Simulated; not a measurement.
`C=C[SiH]([SiH3])Cl` + HCl → `C=C[SiH](Cl)Cl` + SiH₄ at 400 K and 1 bar (cleavage of the Si–Si bond).

Computed with an electronic-structure code on PBE0-D4/def2-TZVP structures; ΔE is electronic, products minus reactants. CCSD(T)/CBS adds triple-zeta CCSD(T) − MP2 to the extrapolated MP2 energy (def2 sets, frozen cores). This one scheme is used for every species. One conformer a species, not always the lowest.

```csv
species,CCSD(T)/CBS energy (Eh),H − E (kJ/mol),S (J/(mol·K))
`C=C[SiH]([SiH3])Cl`,-1118.27749,243.8,424.1
HCl,-460.38127,29.6,195.4
`C=C[SiH](Cl)Cl`,-1287.23514,175.9,383.7
SiH₄,-291.46306,96.9,218.6
```

H − E and S are ideal-gas, rigid-rotor, harmonic terms from PBE0-D4/def2-TZVP, for one conformer and one mirror image of each species. 1 Eh = 2625.50 kJ/mol, R = 8.31446 J/(mol·K).

By hand: ΔE, ΔH, ΔS and ΔG.

ΔE = (-1287.23514) + (-291.46306) − (-1118.27749) − (-460.38127) = -0.03944 Eh = -103.5 kJ/mol. Δ(H − E) = 175.9 + 96.9 − 243.8 − 29.6 = -0.6, so ΔH = -104.1 kJ/mol. ΔS = 383.7 + 218.6 − 424.1 − 195.4 = -17.2 J/(mol·K). ΔG = -104.1 − 400 × (-17.2)/1000 = -97.2 kJ/mol.

By hand: the equilibrium constant, and the temperature at which ΔG would vanish if ΔH and ΔS stayed fixed.

log₁₀ K = −ΔG/(RT ln 10) = 12.7. ΔG = 0 at ΔH/ΔS = 6052 K, far beyond where these terms or the molecules hold.

ΔH outweighs TΔS. A doubt of 5 kJ/mol in ΔE shifts log₁₀ K by 0.7 here. Other conformers and mirror images would add mixing entropy, several J/(mol·K) or more a flexible species. These are equilibria of isolated gas molecules and say nothing of rates. Largest T1 diagnostic: 0.012 (customary marks: 0.02 for closed shells, 0.045 for open ones).

Wall times of runs on species here (2 to 12 atoms): PBE0-D4/def2-TZVP relaxation (4 runs), 0.65 to 27 s each; PBE0-D4/def2-TZVP vibrational analysis (4 runs), 1.5 s to 2.4 min each. They ran on 2 to 4 threads of AMD EPYC 9R45 or Intel Xeon Platinum 8581C (where recorded). Some hosts were shared, so the times are rough. The program was a development build.
